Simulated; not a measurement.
A short molecular-dynamics run on Fe(3-CNacac)3 (C₁₈H₁₈FeN₃O₆).

```yaml
crystal:
  periodic: [false, false, false]
  atoms:
    - {symbol: Fe, position_ang: [-0.126687, 0.127584, 0.003014]}
    - {symbol: O, position_ang: [-0.197381, 0.279871, 1.888575]}
    - {symbol: C, position_ang: [0.778561, 0.067387, 2.676088]}
    - {symbol: C, position_ang: [0.464481, 0.079602, 4.148859]}
    - {symbol: C, position_ang: [2.130547, -0.147948, 2.242288]}
    - {symbol: C, position_ang: [3.126512, -0.378234, 3.237437]}
    - {symbol: N, position_ang: [3.946518, -0.573700, 4.058223]}
    - {symbol: C, position_ang: [2.552090, -0.042081, 0.879967]}
    - {symbol: C, position_ang: [4.016449, -0.136328, 0.540300]}
    - {symbol: O, position_ang: [1.761279, 0.151573, -0.104214]}
    - {symbol: H, position_ang: [0.755906, -0.885009, 4.612340]}
    - {symbol: H, position_ang: [1.047090, 0.866914, 4.669341]}
    - {symbol: H, position_ang: [-0.616201, 0.253214, 4.294824]}
    - {symbol: H, position_ang: [4.445168, -1.083973, 0.924533]}
    - {symbol: H, position_ang: [4.146438, -0.080566, -0.554746]}
    - {symbol: H, position_ang: [4.583079, 0.684394, 1.025810]}
    - {symbol: O, position_ang: [-2.031502, -0.006004, 0.015850]}
    - {symbol: C, position_ang: [-2.866186, 0.949445, -0.076808]}
    - {symbol: C, position_ang: [-4.321823, 0.560954, -0.052286]}
    - {symbol: C, position_ang: [-2.507699, 2.330190, -0.196515]}
    - {symbol: C, position_ang: [-3.552580, 3.296149, -0.291362]}
    - {symbol: N, position_ang: [-4.414690, 4.093326, -0.369836]}
    - {symbol: C, position_ang: [-1.151360, 2.790296, -0.216736]}
    - {symbol: C, position_ang: [-0.871259, 4.266080, -0.334343]}
    - {symbol: O, position_ang: [-0.133726, 2.032280, -0.139224]}
    - {symbol: H, position_ang: [-4.828518, 1.023715, 0.819114]}
    - {symbol: H, position_ang: [-4.842194, 0.939674, -0.954984]}
    - {symbol: H, position_ang: [-4.412369, -0.537923, 0.004903]}
    - {symbol: H, position_ang: [-1.371852, 4.824772, 0.482030]}
    - {symbol: H, position_ang: [0.218284, 4.441472, -0.301274]}
    - {symbol: H, position_ang: [-1.285344, 4.661173, -1.284420]}
    - {symbol: O, position_ang: [-0.022774, -1.744992, 0.244810]}
    - {symbol: C, position_ang: [0.281389, -2.584265, -0.668452]}
    - {symbol: C, position_ang: [0.448657, -4.012841, -0.221366]}
    - {symbol: C, position_ang: [0.443186, -2.248356, -2.049341]}
    - {symbol: C, position_ang: [0.797546, -3.290975, -2.956508]}
    - {symbol: N, position_ang: [1.095014, -4.149030, -3.704536]}
    - {symbol: C, position_ang: [0.173491, -0.945762, -2.589945]}
    - {symbol: C, position_ang: [0.238966, -0.732196, -4.079299]}
    - {symbol: O, position_ang: [-0.148814, 0.065610, -1.888495]}
    - {symbol: H, position_ang: [-0.315614, -4.661112, -0.697252]}
    - {symbol: H, position_ang: [1.435670, -4.408070, -0.535864]}
    - {symbol: H, position_ang: [0.351006, -4.070260, 0.877005]}
    - {symbol: H, position_ang: [-0.476991, -1.397178, -4.604100]}
    - {symbol: H, position_ang: [0.011129, 0.323010, -4.311571]}
    - {symbol: H, position_ang: [1.247128, -0.991892, -4.461844]}
basis:
  gaussian: {orbitals: def2-SVP, fitting: {mean_field: def2-universal-jkfit}}
magnetization: {spin_polarized: true, initial_magnetization: 1}
hamiltonian: {xc: {name: revPBE}}
md: {timestep: 0.5 fs, n_steps: 25, ensemble: nve, temperature: 300, initial_velocities: maxwell_boltzmann, seed: 355}
scf: {omitted_lower_state_checks: [starts]}
```

```sh
$ dft run in.yaml --threads 2 --pin off --events-out ev --progress --plain --max-ram 22528MiB --backend cuda --devices 0, --max-vram 18GiB
```

```
step  time (fs)  potential energy (eV)  kinetic (eV)  T (K)  conserved (eV)
   0        0.0            -70058.7453        1.7062    300     -70057.0391
   1        0.5            -70058.7086        1.6700    294     -70057.0387
   2        1.0            -70058.6078        1.5707    276     -70057.0371
   3        1.5            -70058.4670        1.4320    252     -70057.0350
   4        2.0            -70058.3202        1.2873    226     -70057.0329
   5        2.5            -70058.1998        1.1682    205     -70057.0317
   6        3.0            -70058.1250        1.0933    192     -70057.0317
   7        3.5            -70058.0956        1.0628    187     -70057.0328
   8        4.0            -70058.0953        1.0611    187     -70057.0342
   9        4.5            -70058.1009        1.0654    187     -70057.0355
  10        5.0            -70058.0920        1.0558    186     -70057.0361
  11        5.5            -70058.0577        1.0216    180     -70057.0361
  12        6.0            -70057.9983        0.9629    169     -70057.0354
  13        6.5            -70057.9235        0.8891    156     -70057.0344
  14        7.0            -70057.8493        0.8160    143     -70057.0333
  15        7.5            -70057.7941        0.7618    134     -70057.0323
  16        8.0            -70057.7740        0.7423    131     -70057.0317
  17        8.5            -70057.7983        0.7665    135     -70057.0318
  18        9.0            -70057.8653        0.8327    146     -70057.0326
  19        9.5            -70057.9618        0.9278    163     -70057.0340
  20       10.0            -70058.0654        1.0298    181     -70057.0356
  21       10.5            -70058.1512        1.1142    196     -70057.0370
  22       11.0            -70058.1987        1.1611    204     -70057.0376
  23       11.5            -70058.1988        1.1616    204     -70057.0372
  24       12.0            -70058.1573        1.1212    197     -70057.0360
  25       12.5            -70058.0934        1.0590    186     -70057.0343
```

Velocities are drawn at the set temperature; a run this short doesn't reach equilibrium.

Frames (Å, forces in eV/Å):

```xyz
46
time=0.0 fs
Fe   -0.127    0.128    0.003   -0.020    0.019    0.000
O    -0.197    0.280    1.889   -0.166    0.050    0.112
C     0.779    0.067    2.676    0.040   -0.003    0.062
C     0.464    0.080    4.149   -0.068    0.009    0.224
C     2.131   -0.148    2.242    0.021   -0.002    0.026
C     3.127   -0.378    3.237   -0.006    0.004   -0.006
N     3.947   -0.574    4.058    0.216   -0.055    0.216
C     2.552   -0.042    0.880    0.057    0.006    0.036
C     4.016   -0.136    0.540    0.224   -0.005   -0.067
O     1.761    0.152   -0.104    0.117    0.056   -0.154
H     0.756   -0.885    4.612   -0.020   -0.004    0.018
H     1.047    0.867    4.669   -0.016    0.007    0.017
H    -0.616    0.253    4.295   -0.007    0.000    0.028
H     4.445   -1.084    0.925    0.018   -0.007   -0.019
H     4.146   -0.081   -0.555    0.029    0.001   -0.012
H     4.583    0.684    1.026    0.019    0.007   -0.014
O    -2.032   -0.006    0.016   -0.101   -0.167    0.021
C    -2.866    0.949   -0.077   -0.057    0.027    0.002
C    -4.322    0.561   -0.052   -0.214   -0.078    0.004
C    -2.508    2.330   -0.197   -0.022    0.019   -0.003
C    -3.553    3.296   -0.291    0.011   -0.010    0.001
N    -4.415    4.093   -0.370   -0.228    0.211   -0.021
C    -1.151    2.790   -0.217   -0.030    0.055   -0.010
C    -0.871    4.266   -0.334    0.061    0.219   -0.016
O    -0.134    2.032   -0.139    0.161    0.113   -0.006
H    -4.829    1.024    0.819   -0.019   -0.015    0.012
H    -4.842    0.940   -0.955   -0.019   -0.019   -0.009
H    -4.412   -0.538    0.005   -0.027   -0.015    0.001
H    -1.372    4.825    0.482    0.016    0.021    0.008
H     0.218    4.441   -0.301    0.013    0.028   -0.002
H    -1.285    4.661   -1.284    0.015    0.019   -0.012
O    -0.023   -1.745    0.245   -0.055   -0.111    0.158
C     0.281   -2.584   -0.668   -0.001   -0.059   -0.032
C     0.449   -4.013   -0.221    0.015   -0.220    0.082
C     0.443   -2.248   -2.049    0.004   -0.021   -0.025
C     0.798   -3.291   -2.957   -0.005    0.006    0.005
N     1.095   -4.149   -3.705    0.081   -0.225   -0.196
C     0.173   -0.946   -2.590    0.011   -0.045   -0.058
C     0.239   -0.732   -4.079    0.001    0.053   -0.229
O    -0.149    0.066   -1.888   -0.049    0.153   -0.129
H    -0.316   -4.661   -0.697   -0.005   -0.017    0.015
H     1.436   -4.408   -0.536    0.005   -0.015    0.023
H     0.351   -4.070    0.877    0.001   -0.029    0.012
H    -0.477   -1.397   -4.604   -0.007    0.014   -0.019
H     0.011    0.323   -4.312    0.001    0.006   -0.028
H     1.247   -0.992   -4.462    0.004    0.019   -0.018
46
time=4.0 fs
Fe   -0.123    0.125    0.006   -0.454    0.364   -0.012
O    -0.195    0.272    1.894   -0.918    0.234   -0.355
C     0.765    0.073    2.674    2.286   -0.306    0.118
C     0.482    0.088    4.134   -0.750    0.625   -0.248
C     2.144   -0.149    2.226   -1.008    0.212    1.004
C     3.141   -0.361    3.232   -1.659    0.238   -1.746
N     3.940   -0.605    4.033    1.726   -0.388    1.776
C     2.536   -0.051    0.880    1.442   -0.495    0.248
C     4.038   -0.173    0.553   -1.093    1.187   -0.778
O     1.748    0.143   -0.097    0.215    0.188   -0.656
H     0.867   -0.783    4.650   -0.277   -1.097    0.243
H     0.996    0.867    4.687    0.481    0.972    0.033
H    -0.593    0.304    4.173   -0.323   -0.450    0.692
H     4.545   -1.038    0.951    0.108   -0.935    0.458
H     4.068   -0.187   -0.554    0.464    0.160    0.041
H     4.564    0.707    0.989   -0.004   -0.017   -0.325
O    -2.056   -0.013    0.028    0.464    0.030   -0.036
C    -2.867    0.956   -0.084   -0.467    0.007   -0.345
C    -4.315    0.560   -0.066   -1.252    0.283   -0.634
C    -2.532    2.341   -0.214    1.654   -1.098    0.313
C    -3.553    3.278   -0.275   -2.457    2.355   -0.479
N    -4.423    4.093   -0.372    1.144   -1.091    0.230
C    -1.168    2.792   -0.220    0.656    0.123   -0.200
C    -0.876    4.271   -0.364    0.299   -0.434    1.032
O    -0.122    2.051   -0.127   -0.735    0.146   -0.063
H    -4.797    1.061    0.828    0.039   -0.580   -0.527
H    -4.932    0.865   -1.002    0.957   -0.048    1.111
H    -4.332   -0.544   -0.041   -0.288   -0.017    0.397
H    -1.375    4.822    0.458    0.091    0.124    0.007
H     0.216    4.409   -0.334    0.120    0.141    0.089
H    -1.260    4.668   -1.288   -0.481    0.351   -0.988
O    -0.025   -1.723    0.251    0.194   -1.145   -0.568
C     0.284   -2.581   -0.668   -0.221   -0.005    0.993
C     0.431   -4.043   -0.195    1.264    1.002    0.224
C     0.464   -2.240   -2.054   -0.151   -0.677    0.983
C     0.789   -3.292   -2.944    0.371   -0.205   -0.544
N     1.113   -4.115   -3.722   -0.052   -0.213   -0.051
C     0.188   -0.955   -2.570   -0.396    1.727   -0.979
C     0.250   -0.699   -4.069   -0.109   -1.465   -0.240
O    -0.161    0.063   -1.880    0.102   -0.134    0.134
H    -0.361   -4.640   -0.634   -0.453   -0.605   -0.413
H     1.446   -4.416   -0.543   -0.833    0.025    0.233
H     0.368   -4.114    0.920    0.024    0.184   -0.458
H    -0.507   -1.363   -4.564    0.311    0.130    0.047
H     0.062    0.314   -4.428   -0.036    0.575    0.436
H     1.241   -1.043   -4.426    0.002    0.023   -0.198
46
time=8.0 fs
Fe   -0.121    0.123    0.009   -0.833    0.633    0.162
O    -0.199    0.266    1.896   -0.449    0.164   -0.172
C     0.777    0.076    2.672    1.616   -0.199   -0.273
C     0.493    0.103    4.121    0.270    0.486    2.093
C     2.145   -0.147    2.220   -1.149    0.335    0.838
C     3.139   -0.343    3.209    0.897   -0.775    0.953
N     3.949   -0.640    4.024   -0.431    0.419   -0.414
C     2.537   -0.066    0.881    1.320   -0.453   -0.299
C     4.049   -0.198    0.557   -0.267   -0.725   -0.126
O     1.737    0.136   -0.095    0.832    0.108   -0.404
H     0.926   -0.803    4.702   -1.000    0.843   -0.860
H     0.997    0.974    4.693   -0.441   -0.727   -0.937
H    -0.607    0.290    4.150    0.242   -0.526    0.714
H     4.637   -1.090    1.025   -1.209    1.139   -0.506
H     4.057   -0.272   -0.548    0.517    0.093    0.017
H     4.548    0.728    0.909    0.130    0.000   -0.179
O    -2.076   -0.020    0.039    0.701    0.307   -0.127
C    -2.874    0.963   -0.095   -0.444   -0.371   -0.362
C    -4.320    0.561   -0.086    0.942   -1.438    0.875
C    -2.538    2.339   -0.227    1.250   -0.556    0.380
C    -3.579    3.284   -0.264    0.324   -0.131   -0.384
N    -4.422    4.083   -0.372   -1.067    0.954    0.052
C    -1.176    2.795   -0.226    0.827    0.243   -0.255
C    -0.877    4.272   -0.386   -0.377    0.580   -1.129
O    -0.117    2.071   -0.116   -0.949   -0.102   -0.117
H    -4.771    1.027    0.784   -0.621    0.062    0.691
H    -4.913    0.797   -0.933   -0.658    0.835   -1.494
H    -4.294   -0.549   -0.032   -0.355    0.161    0.383
H    -1.366    4.837    0.434    0.051    0.147   -0.045
H     0.225    4.397   -0.356   -0.178    0.143    0.026
H    -1.285    4.707   -1.390    0.476   -0.679    1.360
O    -0.025   -1.712    0.253    0.175   -1.423   -0.502
C     0.284   -2.578   -0.657   -0.181   -0.331    0.906
C     0.423   -4.062   -0.168   -1.794    0.983   -1.189
C     0.483   -2.240   -2.046   -0.388   -0.460    1.125
C     0.784   -3.296   -2.939    0.515    0.026   -0.500
N     1.131   -4.084   -3.740   -0.079   -0.403   -0.151
C     0.198   -0.945   -2.561   -0.311    1.442   -1.051
C     0.261   -0.681   -4.062    0.391   -0.218   -0.376
O    -0.173    0.060   -1.871    0.128    0.022    0.245
H    -0.442   -4.684   -0.614    1.071    0.602    0.436
H     1.369   -4.431   -0.528    0.809   -0.625   -0.404
H     0.387   -4.133    0.918   -0.087    0.174    0.540
H    -0.504   -1.317   -4.524   -0.268   -0.273   -0.354
H     0.110    0.366   -4.473    0.160   -0.644    0.997
H     1.234   -1.088   -4.419   -0.108    0.155   -0.185
46
time=12.5 fs
Fe   -0.121    0.123    0.014   -1.012    0.725    0.517
O    -0.209    0.261    1.898    0.741   -0.031    0.292
C     0.812    0.076    2.667   -1.530    0.188   -0.144
C     0.505    0.128    4.130   -1.188    0.457   -0.562
C     2.132   -0.141    2.226    0.657    0.115   -0.035
C     3.148   -0.334    3.197    1.244   -1.149    1.678
N     3.954   -0.673    4.009   -0.859    0.725   -0.950
C     2.556   -0.088    0.879    0.042    0.031   -0.824
C     4.054   -0.231    0.557   -1.340    1.780   -1.488
O     1.734    0.129   -0.097    1.526   -0.094    0.167
H     0.852   -0.739    4.651    0.606   -1.054    0.666
H     0.949    1.013    4.571    0.438    0.651    0.476
H    -0.591    0.191    4.241   -0.040    0.045    0.078
H     4.572   -1.015    1.056    0.492   -1.088    0.879
H     4.129   -0.354   -0.539    0.112   -0.107   -0.032
H     4.547    0.745    0.788   -0.001   -0.249    0.102
O    -2.090   -0.024    0.051    0.734    0.437   -0.277
C    -2.887    0.964   -0.112    0.100   -0.781    0.144
C    -4.321    0.545   -0.099   -1.439    0.319    0.029
C    -2.527    2.330   -0.237   -0.054    0.423    0.246
C    -3.602    3.288   -0.257    1.984   -1.487   -0.370
N    -4.435    4.085   -0.372   -1.766    1.594   -0.007
C    -1.174    2.803   -0.236    0.412    0.416   -0.118
C    -0.883    4.279   -0.420    0.462   -0.292    1.547
O    -0.122    2.092   -0.105   -0.406   -0.587   -0.127
H    -4.827    0.983    0.809    0.110   -0.081   -0.515
H    -4.942    0.834   -1.017    0.724   -0.145    0.830
H    -4.312   -0.543    0.038   -0.238   -0.313   -0.137
H    -1.346    4.876    0.397   -0.008   -0.044   -0.077
H     0.212    4.409   -0.376    0.057    0.100   -0.045
H    -1.261    4.663   -1.341   -0.588    0.440   -1.296
O    -0.024   -1.714    0.251   -0.102   -0.820    0.389
C     0.282   -2.580   -0.632    0.130   -0.897   -0.327
C     0.398   -4.067   -0.151    1.626    1.263    0.199
C     0.498   -2.246   -2.022   -0.587    0.317    0.241
C     0.787   -3.298   -2.939    0.475    0.515    0.009
N     1.150   -4.054   -3.763   -0.078   -0.536   -0.288
C     0.205   -0.914   -2.566    0.128   -0.713   -0.253
C     0.278   -0.669   -4.059   -0.147   -1.793    0.049
O    -0.185    0.057   -1.857    0.060    0.508    0.017
H    -0.404   -4.665   -0.544   -0.992   -0.576   -0.449
H     1.357   -4.526   -0.553   -0.660    0.377    0.337
H     0.396   -4.122    0.968   -0.022    0.143   -0.505
H    -0.528   -1.294   -4.528    0.179    0.336   -0.016
H     0.183    0.361   -4.370   -0.126    0.836    0.081
H     1.214   -1.114   -4.443    0.144    0.099   -0.133
```

Hardware: 2 threads of AMD EPYC 7R13 on a shared host and a share (18 GiB) of an NVIDIA H100 80GB HBM3. Wall time 3.2 min.
